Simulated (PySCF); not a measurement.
# NMR data sheet: C₆H₆OP₂

```yaml
Formula: C6H6OP2
SMILES: Cc1cpc(C=O)pc1
InChI: InChI=1S/C6H6OP2/c1-5-3-8-6(2-7)9-4-5/h2-4H,1H3
Point_group_of_the_computed_structure: C1
Carbon_signals: 5
Proton_signals: 3
```

Molfile (atoms numbered from 1):
```
C6H6OP2
     RDKit          3D

 15 15  0  0  0  0  0  0  0  0999 V2000
   -2.5443    0.5742   -0.0026 C   0  0  0  0  0  0  0  0  0  0  0  0
   -1.0826    0.2257    0.0080 C   0  0  0  0  0  0  0  0  0  0  0  0
   -0.4074    0.2409   -1.2041 C   0  0  0  0  0  0  0  0  0  0  0  0
    1.2564   -0.0802   -1.5614 P   0  0  0  0  0  0  0  0  0  0  0  0
    1.9095   -0.4386    0.0273 C   0  0  0  0  0  0  0  0  0  0  0  0
    3.3298   -0.7430   -0.0236 C   0  0  0  0  0  0  0  0  0  0  0  0
    3.9689   -0.7313   -1.0499 O   0  0  0  0  0  0  0  0  0  0  0  0
    1.1436   -0.4743    1.5953 P   0  0  0  0  0  0  0  0  0  0  0  0
   -0.4962   -0.0629    1.2321 C   0  0  0  0  0  0  0  0  0  0  0  0
   -2.6597    1.6554    0.0820 H   0  0  0  0  0  0  0  0  0  0  0  0
   -3.0657    0.1137    0.8333 H   0  0  0  0  0  0  0  0  0  0  0  0
   -3.0147    0.2585   -0.9310 H   0  0  0  0  0  0  0  0  0  0  0  0
   -0.9995    0.4913   -2.0777 H   0  0  0  0  0  0  0  0  0  0  0  0
    3.8010   -0.9897    0.9484 H   0  0  0  0  0  0  0  0  0  0  0  0
   -1.1436   -0.0316    2.1021 H   0  0  0  0  0  0  0  0  0  0  0  0
  1  2  1  0
  2  3  2  0
  3  4  1  0
  4  5  2  0
  5  6  1  0
  6  7  2  0
  5  8  1  0
  8  9  2  0
  9  2  1  0
  1 10  1  0
  1 11  1  0
  1 12  1  0
  3 13  1  0
  6 14  1  0
  9 15  1  0
M  END
```

- coordinates at the GFN2-xTB level
- shieldings: GIAO PBE0/pcSseg-1
- code: PySCF 2.14
- in vacuum, non-relativistic Hamiltonian, single conformer, rapidly exchanging positions averaged

Referencing at the same level of theory: ¹H and ¹³C vs TMS; ³¹P against H3PO4; ¹⁷O vs H2O.

| carbon | δC, type | δH (multiplicity) | HMBC from (2–3 bonds) | span of the C tensor (ppm) |
| --- | --- | --- | --- | --- |
| C1 | 31.3, CH3 | 2.82 (s) | H13/H15 | 65 |
| C2 | 149.5, C | – | H13/H15, H10/H11/H12 | 245 |
| C3/C9 | 165.1, CH | 9.37 (m) | H13/H15, H10/H11/H12 | 302 |
| C5 | 203.5, C | – | H14, H13/H15 | 374 |
| C6 | 197.1, CH | 10.52 (m) | – | 182 |

Other nuclei:
```json
{"atoms": "P4/P8", "nucleus": "³¹P", "environment": "phosphorus bonded to 2 C, in a 6-membered ring", "δ (ppm)": "315.8", "σ (ppm)": "2.6"}
{"atoms": "O7", "nucleus": "¹⁷O", "environment": "aldehyde oxygen", "δ (ppm)": "646.4", "σ (ppm)": "-310.4"}
```

δC 203.5, 149.5: substituted aromatic carbon. δC 197.1: aldehyde carbonyl carbon; the double bond to the heteroatom, with no lone-pair donor beside it, deshields it most. δC 165.1: aromatic CH. δH 10.52: hydrogen on an aldehyde carbonyl carbon; deshielded by the polar, anisotropic C=O bond. δH 9.37: hydrogen on an aromatic CH; ring-current deshielding.

Splittings by ³¹P in the carbon and heteronuclear signals aren't shown, as no couplings were computed. Shifts are as computed. Against solution values, carbons near 30 ppm lie about +3 ppm off and those near 130 ppm about +5 ppm. Of 1211 compounds with measured shifts, 218 miss one by over three times the rms of a fit or turn the order of signals round; such compounds aren't used in these exercises. Unscaled 17O shifts of doubly bonded oxygen tend to come out too high, by tens of ppm or more. Experimental scales use liquid or dissolved standards, which lie at an offset from isolated H2O (liquid H2O: subtract about 36 ppm) and H3PO4. No couplings were computed; multiplicities are counted from neighbouring protons, with m where these are inequivalent, close in shift, in a saturated or five-membered ring or joined by F or P, and br s for small geminal =CH2 splittings.

The PBE0/pcSseg-1 NMR shielding run behind this (15 atoms in its input) took 39 s of wall time on one thread (processor not recorded).
